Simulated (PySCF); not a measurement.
Isomers of C6H11OP.

All values: PBE0/pcSseg-1 (PySCF) at GFN2-xTB geometries, gas phase, one conformer each.

Problem. Rank by LUMO energy, lowest first.
A. `[CH3:1][C:2]1=[CH:3][CH2:4][P@:5]([CH3:6])(=[O:7])[CH2:8]1` with C2–C3–C4–P5 -18°, C3–C4–P5–C6 -84°, C4–P5–C8–C2 -23°, C1–C2–C8–P5 -163°
B. `[CH3:1][O:2][C:3]1=[C:4]([CH3:5])[CH2:6][PH:7][CH2:8]1` with C1–O2–C3–C4 173°, C3–C4–C6–P7 17°, C4–C6–P7–C8 -21°, C6–P7–C8–C3 21°, O2–C3–C8–P7 168°
C. `[CH2:1]=[CH:2][C@@H:3]1[CH2:4][CH2:5][CH2:6][P@H:7]1=[O:8]` with C1–C2–C3–C4 139°, C2–C3–C4–C5 -169°, C3–C4–C5–C6 50°, C4–C5–C6–P7 -31°, C5–C6–P7–O8 -122°
D. `[CH3:1][C:2]1=[CH:3][P@:4]1(=[O:5])[CH:6]([CH3:7])[CH3:8]` with C3–P4–C6–C7 -147°
E. `[CH3:1][CH2:2][C@H:3]([CH3:4])[P:5]1(=[O:6])[CH:7]=[CH:8]1` with C1–C2–C3–C4 176°, C2–C3–P5–O6 52°
F. `[CH2:1]=[CH:2][C@@H:3]1[CH2:4][P@H:5](=[O:6])[C@@H:7]1[CH3:8]` with C1–C2–C3–C4 -133°, C2–C3–C4–P5 -143°, C3–C4–P5–O6 138°, C4–P5–C7–C8 100°, C2–C3–C7–P5 142°

Solution. E (-0.67 eV), D (-0.33 eV), F (-0.08 eV), C (0.08 eV), A (0.21 eV), B (0.75 eV).

Problem. Rank by HOMO energy, lowest first.
A. `[CH3:1][C:2]1=[CH:3][P@:4]1(=[O:5])[CH:6]([CH3:7])[CH3:8]` with C3–P4–C6–C7 -147°
B. `[CH3:1][CH2:2][C@H:3]([CH3:4])[P:5]1(=[O:6])[CH:7]=[CH:8]1` with C1–C2–C3–C4 176°, C2–C3–P5–O6 52°
C. `[CH2:1]=[P@:2]1([CH3:3])[C:4]([CH3:5])=[C:6]1[O:7][CH3:8]` with C4–C6–O7–C8 179°
D. `[CH3:1][O:2][C:3]1=[C:4]([CH3:5])[CH2:6][PH:7][CH2:8]1` with C1–O2–C3–C4 173°, C3–C4–C6–P7 17°, C4–C6–P7–C8 -21°, C6–P7–C8–C3 21°, O2–C3–C8–P7 168°
E. `[CH2:1]=[CH:2][C@@H:3]1[CH2:4][P@H:5](=[O:6])[C@@H:7]1[CH3:8]` with C1–C2–C3–C4 -133°, C2–C3–C4–P5 -143°, C3–C4–P5–O6 138°, C4–P5–C7–C8 100°, C2–C3–C7–P5 142°

Solution. E (-7.49 eV), B (-7.26 eV), A (-7.05 eV), D (-5.89 eV), C (-5.25 eV).

Problem. Rank by the lowest IAO charge on any atom, lowest value first.
A. `[CH3:1][O:2][C:3]1=[C:4]([CH3:5])[CH2:6][PH:7][CH2:8]1` with C1–O2–C3–C4 173°, C3–C4–C6–P7 17°, C4–C6–P7–C8 -21°, C6–P7–C8–C3 21°, O2–C3–C8–P7 168°
B. `[CH3:1][C:2]1=[CH:3][CH2:4][P@:5]([CH3:6])(=[O:7])[CH2:8]1` with C2–C3–C4–P5 -18°, C3–C4–P5–C6 -84°, C4–P5–C8–C2 -23°, C1–C2–C8–P5 -163°
C. `[CH3:1][CH2:2][C:3]1=[C:4]([CH3:5])[P:6]1[CH2:7][OH:8]` with C1–C2–C3–C4 0°, C4–P6–C7–O8 22°, P6–C7–O8–H 64°
D. `[CH2:1]=[CH:2][C@@H:3]1[CH2:4][P@H:5](=[O:6])[C@@H:7]1[CH3:8]` with C1–C2–C3–C4 -133°, C2–C3–C4–P5 -143°, C3–C4–P5–O6 138°, C4–P5–C7–C8 100°, C2–C3–C7–P5 142°

Solution. B (-0.918 e), D (-0.891 e), C (-0.536 e), A (-0.463 e).

All values together:

```tsv
SMILES	μ (D)	HOMO (eV)	LUMO (eV)	lowest IAO charge (e)	highest IAO charge (e)	lowest Hirshfeld charge (e)	highest Hirshfeld charge (e)
CCC[P@@]1(=O)C=C1C	4.13	-7.06	-0.31	-0.897 (O)	+1.443 (P)	-0.393 (O)	+0.384 (P)
C=C[C@@H]1C[P@H](=O)[C@@H]1C	3.85	-7.49	-0.08	-0.891 (O)	+1.378 (P)	-0.393 (O)	+0.408 (P)
CC1=CC[P@](C)(=O)C1	4.28	-7.23	0.21	-0.918 (O)	+1.530 (P)	-0.416 (O)	+0.441 (P)
CCC1=CC[P@@H](=O)C1	4.32	-7.35	0.03	-0.907 (O)	+1.420 (P)	-0.408 (O)	+0.414 (P)
CCC1=C(C)P1CO	1.19	-6.00	0.40	-0.536 (O)	+0.345 (H)	-0.228 (O)	+0.158 (H)
C=[P@]1(C)C(C)=C1OC	2.04	-5.25	0.24	-0.900 (C)	+1.113 (P)	-0.316 (C)	+0.308 (P)
COC1=C(C)CPC1	1.46	-5.89	0.75	-0.463 (C)	+0.340 (P)	-0.124 (C)	+0.105 (P)
O=[P@]12CC[C@H](CC1)C2	4.46	-7.39	0.78	-0.894 (O)	+1.506 (P)	-0.408 (O)	+0.425 (P)
C=C[C@@H]1CCC[P@H]1=O	4.23	-7.40	0.08	-0.912 (O)	+1.388 (P)	-0.408 (O)	+0.411 (P)
CC[P@]1(=O)C=CCC1	4.47	-7.39	-0.48	-0.919 (O)	+1.509 (P)	-0.409 (O)	+0.427 (P)
CC[C@H](C)P1(=O)C=C1	3.87	-7.26	-0.67	-0.890 (O)	+1.443 (P)	-0.384 (O)	+0.394 (P)
CC1=C[P@]1(=O)C(C)C	4.11	-7.05	-0.33	-0.895 (O)	+1.434 (P)	-0.392 (O)	+0.385 (P)
```

Conformers: `[CH3:1][CH2:2][CH2:3][P@@:4]1(=[O:5])[CH:6]=[C:7]1[CH3:8]` with C1–C2–C3–P4 60°, C2–C3–P4–O5 51°; `[CH2:1]=[CH:2][C@@H:3]1[CH2:4][P@H:5](=[O:6])[C@@H:7]1[CH3:8]` with C1–C2–C3–C4 -133°, C2–C3–C4–P5 -143°, C3–C4–P5–O6 138°, C4–P5–C7–C8 100°, C2–C3–C7–P5 142°; `[CH3:1][C:2]1=[CH:3][CH2:4][P@:5]([CH3:6])(=[O:7])[CH2:8]1` with C2–C3–C4–P5 -18°, C3–C4–P5–C6 -84°, C4–P5–C8–C2 -23°, C1–C2–C8–P5 -163°; `[CH3:1][CH2:2][C:3]1=[CH:4][CH2:5][P@@H:6](=[O:7])[CH2:8]1` with C1–C2–C3–C4 -112°, C3–C4–C5–P6 20°, C4–C5–P6–O7 -154°, C5–P6–C8–C3 27°, C2–C3–C8–P6 160°; `[CH3:1][CH2:2][C:3]1=[C:4]([CH3:5])[P:6]1[CH2:7][OH:8]` with C1–C2–C3–C4 0°, C4–P6–C7–O8 22°, P6–C7–O8–H 64°; `[CH2:1]=[P@:2]1([CH3:3])[C:4]([CH3:5])=[C:6]1[O:7][CH3:8]` with C4–C6–O7–C8 179°; `[CH3:1][O:2][C:3]1=[C:4]([CH3:5])[CH2:6][PH:7][CH2:8]1` with C1–O2–C3–C4 173°, C3–C4–C6–P7 17°, C4–C6–P7–C8 -21°, C6–P7–C8–C3 21°, O2–C3–C8–P7 168°; `[CH2:1]=[CH:2][C@@H:3]1[CH2:4][CH2:5][CH2:6][P@H:7]1=[O:8]` with C1–C2–C3–C4 139°, C2–C3–C4–C5 -169°, C3–C4–C5–C6 50°, C4–C5–C6–P7 -31°, C5–C6–P7–O8 -122°; `[CH3:1][CH2:2][P@:3]1(=[O:4])[CH:5]=[CH:6][CH2:7][CH2:8]1` with C1–C2–P3–O4 58°, C2–P3–C5–C6 -99°, C5–C6–C7–C8 -15°, C6–C7–C8–P3 20°, C2–P3–C8–C7 91°; `[CH3:1][CH2:2][C@H:3]([CH3:4])[P:5]1(=[O:6])[CH:7]=[CH:8]1` with C1–C2–C3–C4 176°, C2–C3–P5–O6 52°; `[CH3:1][C:2]1=[CH:3][P@:4]1(=[O:5])[CH:6]([CH3:7])[CH3:8]` with C3–P4–C6–C7 -147°.

Time and hardware: 12 timed runs behind this (PBE0/pcSseg-1 NMR shielding; inputs of 19 atoms) took 33 s to 2.1 min of wall time each (median 44 s), on one thread of various Arm Neoverse and Intel Xeon processors (where recorded). Some hosts were shared, so the times are rough.
